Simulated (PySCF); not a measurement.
**TeAt: frontier orbitals**

B2PLYP at R = 2.775 Å; PySCF, scalar-relativistic core potentials, basis sets Te def2-SVP with ECP28, At def2-SVP with ECP60. State: ²Π (doublet), unpaired electrons π ↑. Only the outer orbitals are listed, counted within each symmetry, core potentials removing the inner ones.

| spin | orbital | occ. | ε (eV) | on Te (%) | main shells (%) |
| --- | --- | --- | --- | --- | --- |
| α | 7σ | 1 | -23.35 | 10 | 90 At s |
| α | 8σ | 1 | -18.99 | 88 | 88 Te s, 8 At s |
| α | 9σ | 1 | -10.23 | 47 | 52 At p, 42 Te p |
| α | 5π | 1 | -9.61 | 57 | 56 Te p, 43 At p |
| α | 5π | 1 | -9.04 | 33 | 67 At p, 32 Te p |
| α | 6π | 1 | -7.83 | 43 | 56 At p, 43 Te p |
| α | 6π | 1 | -7.11 | 67 | 67 Te p, 33 At p |
| α | 10σ | 0 | -1.88 | 56 | 55 Te p, 43 At p |
| α | 11σ | 0 | 6.83 | 78 | 62 Te s, 14 At s, 12 Te d |
| α | 12σ | 0 | 7.96 | 63 | 30 Te p, 21 At d, 19 Te d |
| β | 7σ | 1 | -23.20 | 7 | 92 At s |
| β | 8σ | 1 | -17.76 | 89 | 88 Te s |
| β | 9σ | 1 | -10.02 | 44 | 55 At p, 38 Te p |
| β | 5π | 1 | -8.93 | 26 | 73 At p, 26 Te p |
| β | 5π | 1 | -8.56 | 10 | 90 At p, 9 Te p |
| β | 6π | 1 | -6.84 | 73 | 73 Te p, 26 At p |
| β | 6π | 0 | -3.01 | 90 | 90 Te p, 10 At p |
| β | 10σ | 0 | -1.63 | 60 | 58 Te p, 38 At p |
| β | 11σ | 0 | 7.09 | 72 | 59 Te s, 20 At s, 10 At d |

Problem. Which are the highest filled and the lowest empty level, where do they sit, and how wide is the gap?

Solution. Highest filled β 6π at -6.84 eV (in %: 73 Te p, 26 At p); lowest empty β 6π at -3.01 eV (in %: 90 Te p, 10 At p); the gap at B2PLYP is 3.83 eV. Both belong to one degenerate shell, split only by its one-sided filling, so this is no excitation gap.

```json
{
  "bond order (Mayer)": "1.18",
  "⟨S²⟩": "0.755",
  "charge on Te (Mulliken, basis-dependent)": "0.06",
  "charge on Te (Löwdin, basis-dependent)": "0.02",
  "dipole moment (positive dipole means Te(−)At(+))": "-0.21 D"
}
```

Correlated steps freeze 8 core orbitals. Spin–orbit coupling is left out, which matters for elements this heavy, above all for dissociation energies. B2PLYP dipoles, levels and charges come from its SCF part alone. The state was picked by a PBE0 search and need not be the measured ground state.
